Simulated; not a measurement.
Results of a calculation; reference values are marked as such.
The nobelium ion No+, 101 electrons, occupied as [Rn] 5f12.5 6d1 7s1.5 (fractional occupations, a model configuration). Level of theory: scalar-relativistic Kohn-Sham, PBE, spin-unpolarised, spherical densities, point nucleus (a radial shooting solver on a logarithmic mesh with Libxc functionals).

Normalised radial functions P(r) = r R(r), r in bohr:

r	5f
0.0004924	0.0000
0.0007894	0.0000
0.001266	0.0000
0.002029	0.0000
0.003279	0.0000
0.005257	0.0000
0.008427	0.0001
0.01351	0.0008
0.02166	0.0041
0.03473	0.0188
0.05567	0.0743
0.08997	0.2337
0.1442	0.4929
0.2312	0.5410
0.3707	-0.0774
0.5944	-0.9285
0.9529	-1.0132
1.528	-0.5408
2.469	-0.1627
3.958	-0.0264
6.345	-0.0015
10.17	0.0000

5f: eigenvalue -20.994 eV, 1 radial node at r = 0.356 bohr, <r> = 1.00 bohr, 90 % of the charge inside 1.58 bohr.

Cost: the run behind this took 0.29 s (wall time) on one thread (processor not recorded).
